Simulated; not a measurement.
Reaction (ligand exchange at the Sn–N bond): `O=C=[N][Sn]([F])([F])[F]` + H₂Se → `[F][Sn]([F])([F])[SeH]` + `N=C=O`

Calculated with an electronic-structure code (gas phase, PBE0-D4/def2-TZVP geometries, no zero-point term in ΔE). CCSD(T)/CBS adds triple-zeta CCSD(T) − MP2 to the extrapolated MP2 energy (def2 sets, frozen cores). This one scheme is used for every species. Functionals use def2-TZVPP. def2 core potentials past Kr. For Se, Sn outer-core shells are correlated without core-valence functions, which leaves a few kJ/mol of doubt a bond. Scalar relativity is left out up to krypton. Each species was taken in one conformer, which may not be the lowest.

CCSD(T)/CBS gives -0.55 eV.

Task: Another level gave -0.60 eV. Which?
A. r2SCAN0/def2-TZVPP
B. BLYP-D4/def2-TZVPP
C. PBE-QIDH/def2-TZVPP
D. SCS-MP2/def2-TZVPP

Result: A. r2SCAN0 -0.60, PBE-QIDH -0.54, BLYP-D4 -0.67, SCS-MP2/def2-TZVPP -0.45 eV.

Largest T1 diagnostic among the species: 0.018.

Leaving LDA and LC-ωPBE aside and taking each functional with its dispersion term where it has one, the values, not all of them listed here, spread over 0.18 eV, from PBE-D4 to ωB97X-V. From PBE to PBE0 (25 % exact exchange), in def2-TZVPP and without D4, ΔE moves by +0.07 eV. At CCSD(T), def2-SVP lies +0.09 eV from the extrapolated value and def2-TZVPP +0.10 eV.

CCSD(T)/CBS has its own doubt, a few kJ/mol and more with outer-core shells, so smaller differences from it don't rank the levels.

Wall times of runs on species here (3 to 7 atoms): BLYP-D4/def2-TZVPP single point (4 runs), 0.5 to 1.9 s each; LC-wPBE/def2-TZVPP single point (3 runs), 0.72 to 2.5 s each; wB97X-V/def2-TZVPP single point (4 runs), 1.3 to 7 s each; CCSD(T)/def2-TZVPP single point (4 runs), 1.4 s to 5.9 min each. They ran on 2 to 4 threads of AMD EPYC 7R13 or Arm Neoverse V2 (where recorded). Some hosts were shared with other jobs. The program was a development build.
